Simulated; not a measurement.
PBE against B3LYP (VWN5) for [TiCl3(OH)]+, multiplicity 2. Each level is taken at its own relaxed geometries (where no basis is named, def2-TZVP; DFT functionals carry a dispersion term only where D3 is named).

The structure compared is the lowest at B3LYP (VWN5) among those that both levels reach and that pass the checks made (modes over 15 cm⁻¹, clear bonding, no singlet with degenerate open orbitals and, where defined, T1 under 0.022 for singlets or 0.03 for open shells and <S²> within 0.1 of the pure value). Its geometry at B3LYP (VWN5):

```xyz
6

Ti     0.2103    -0.1462     0.1455
Cl     1.9015     0.8345    -1.0244
Cl     0.7271    -0.8659     2.0900
Cl     0.6019    -1.5870    -1.5754
O     -1.2951     0.6793     0.0698
H     -2.1457     1.0853     0.2946
```
Charge +1, spin multiplicity 2.

| quantity | PBE | B3LYP (VWN5) | PBE − B3LYP (VWN5) |
|---|---|---|---|
| shortest Cl–Ti bond (Å) | 2.143 | 2.137 | +0.006 |
| longest Cl–Ti bond (Å) | 2.273 | 2.278 | -0.005 |
| mean O–H bond (Å) | 0.977 | 0.969 | +0.008 |
| mean O–Ti bond (Å) | 1.729 | 1.719 | +0.011 |
| highest mode (cm⁻¹) | 3678 | 3766 | -87 |
| harmonic zero-point energy (kcal/mol) | 10.03 | 10.35 | -0.32 |

The ab initio and DFT runs are unrestricted. Only some starts were tried; other isomers or loose complexes may lie lower. Modes are matched by rank, not by symmetry. 

B3LYP (VWN5) is itself an approximate functional, so these are differences between two approximations. Differences are taken before rounding.
Like structures have the same bonds, angles within 12° and torsions within 30°; open shells and d-metal species must also agree within 0.045 Å and 12 % in the top mode, and such a diatomic may not be both longer by over 0.015 Å and stiffer by over 3 % at one level, to screen out the grossest mismatches of electronic state.
The multiplicity was held at 2; other spin states were not compared, and one may lie lower.
Bonds are judged by distance (1.2 times the sum of covalent radii, 1.32 for bridging hydrogen, 1.5 where pieces are held stiffly; atoms across a flat four-ring of two O, N, S or halogen bridges, and doubly bridged s-block atoms, are not joined).
